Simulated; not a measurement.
Results of a calculation; reference values are marked as such.
Mean orbital radii <r> (bohr) of the nobelium ion No3+, [Rn] 5f13, at several levels of relativity; Dirac values are averaged over j with weights 2j + 1. Spin-unpolarised spherical Kohn-Sham, PBE, point nucleus unless stated (finite: rms radius 5.8989 fm), a radial shooting solver on a logarithmic mesh with Libxc functionals. A level marked "c x" has the speed of light scaled by that factor and shares open shells by 2j + 1; other Dirac levels either fill j = l - 1/2 first or share by 2j + 1.

shell,non-rel.,"Dirac, 2j+1 shares","Dirac, c x 3","Dirac, c x 5","change of magnitude, last against first (%)"
4s,0.3195,0.2695,0.3147,0.3178,-0.54
4p,0.3173,0.2928,0.3148,0.3164,-0.28
4d,0.3100,0.3058,0.3095,0.3098,-0.06
4f,0.2905,0.2951,0.2909,0.2906,+0.05
5s,0.6420,0.5453,0.6325,0.6386,-0.53
5p,0.6632,0.6160,0.6583,0.6614,-0.27
5d,0.7191,0.7164,0.7185,0.7189,-0.03
6s,1.448,1.194,1.423,1.439,-0.60
6p,1.613,1.493,1.601,1.608,-0.26
5f,0.9403,1.012,0.9464,0.9425,+0.23
6d (empty),2.207,2.281,2.215,2.210,+0.12
7s (empty),3.310,2.854,3.269,3.295,-0.43

Timing: 4 timed runs behind this took 0.2 to 0.31 s of wall time each, on one thread (processor not recorded).
